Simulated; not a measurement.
`C[SiH2]B(F)S` → `FBS` + `C[SiH]`  (silylene formation by 1,1-elimination)

Computed with an electronic-structure code on PBE0-D4/def2-TZVP structures; ΔE is electronic, products minus reactants. CCSD(T)/CBS is the MP2 limit (def2-TZVPP, def2-QZVPP) plus CCSD(T) − MP2 in def2-TZVPP, frozen cores. This one scheme is used for every species. DFT in def2-TZVPP. B3LYP here is the variant with VWN-RPA as its local correlation; programs differ in this. Each species was taken in one conformer, which may not be the lowest.

`C[SiH2]B(F)S`:

Z-matrix (Å, degrees):
```
C
Si 1 1.876
H 1 1.093 2 111.1
H 1 1.093 2 111.1 3 -120.8
H 1 1.092 2 110.7 3 119.6
B 2 2.031 1 112.4 3 60.4
H 2 1.491 1 110.0 3 -60.6
H 2 1.491 1 110.0 3 -178.5
S 6 1.804 2 124.5 1 -0.0
F 6 1.330 2 120.2 1 180.0
H 9 1.342 6 95.8 2 -0.0
```

`FBS`:

Z-matrix (Å, degrees):
```
B
F 1 1.322
S 1 1.794 2 117.9
H 1 1.194 2 119.5 3 -180.0
H 3 1.342 1 94.9 2 180.0
```

`C[SiH]`:

```xyz
6

C     0.188   -0.400   -0.291
Si   -0.583    0.205    1.328
H    -0.464   -0.134   -1.133
H     0.379   -1.473   -0.313
H     1.130    0.135   -0.470
H    -0.652    1.667    0.880
```

Q: Is it downhill or uphill in electronic energy at CCSD(T)/CBS, and by how much? (Best estimate.)

A: the program gave: Uphill: ΔE = +214.2 kJ/mol.

Q: What do these levels give: B3LYP-D4, r2SCANh-D4, r2SCAN0, HF/def2-SVP, CCSD(T)/def2-TZVPP, MP2/def2-QZVPP? (Estimate.)

A: The calculation gave: B3LYP-D4 209.7, r2SCANh-D4 234.1, r2SCAN0 231.0, HF/def2-SVP 183.3, CCSD(T)/def2-TZVPP 208.3, MP2/def2-QZVPP 224.8 kJ/mol.

Q: What do rigid-rotor, harmonic-oscillator terms from PBE0-D4/def2-TZVP frequencies (298.15 K, 1 bar) make of the CCSD(T)/CBS value? (An estimate is asked.)

A: The calculation gave: ΔZPE = -10.1 kJ/mol, ΔH = +206.6 kJ/mol, ΔS = 164 J/(mol·K), ΔG = +157.8 kJ/mol. Modes under 50 cm⁻¹ make the entropy rough.

Largest T1 diagnostic among the species: 0.014.

From BLYP to BHLYP (50 % exact exchange), in def2-TZVPP and without D4, ΔE moves by +21.5 kJ/mol. The D4 term adds +15.8 kJ/mol with B3LYP and +8.9 kJ/mol with PBE0; it sums over pairs of atoms, weighted by their polarisabilities, and B3LYP, whose exchange is more repulsive, gets the larger term.

Wall-clock times of runs on species here (5 to 11 atoms): CCSD(T)/def2-SVP single point (3 runs), 0.35 to 4.7 s each on 2 to 4 threads; B3LYP-D4/def2-TZVPP single point (3 runs), 0.9 to 5.5 s each on 2 to 4 threads; r2SCANh-D4/def2-TZVPP single point (3 runs), 1.2 to 6 s each on 2 to 4 threads; PBE0-D4/def2-TZVP relaxation (3 runs), 3.8 to 38 s each on 2 to 4 threads; PBE0-D4/def2-TZVP vibrational analysis (3 runs), 15 s to 2.4 min each on 2 to 4 threads; CCSD(T)/def2-QZVPP single point (2 runs), 3.1 to 3.9 min each on 2 threads. The processor was Arm Neoverse V1 (where recorded). Some hosts were shared, so the times are rough. The program was a development build.
